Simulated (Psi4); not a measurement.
C₂H₄N (SMILES [CH]=NC), doublet, geometry from GFN2-xTB.

Here is a job for Psi4.
```
memory 2 GB

molecule mol {
0 2
  C     1.311208   -0.156682   -0.212008
  N     0.115620   -0.331313   -0.263977
  C    -1.076750    0.256886    0.273155
  H     1.968110    0.546058    0.285321
  H    -1.704178    0.568017   -0.562046
  H    -1.607233   -0.511566    0.835382
  H    -0.872790    1.115461    0.922297
}

set basis sto-3g
set reference uks
set scf_type pk
set puream true
set d_convergence 1e-8
set dft_radial_points 99
set dft_spherical_points 590

energy('b3lyp5')
print_variables()
```

Question: Predict the number of basis functions from B3LYP5/STO-3G in Psi4.

Answer: 19

Question: Estimate the dipole moment that B3LYP5/STO-3G returns for this input.

Answer: 1.88 D

Question: Give the <S^2> at the level B3LYP5/STO-3G.

Answer: 0.753

These values belong to the state on which the SCF converged, which isn't shown to be the lowest.
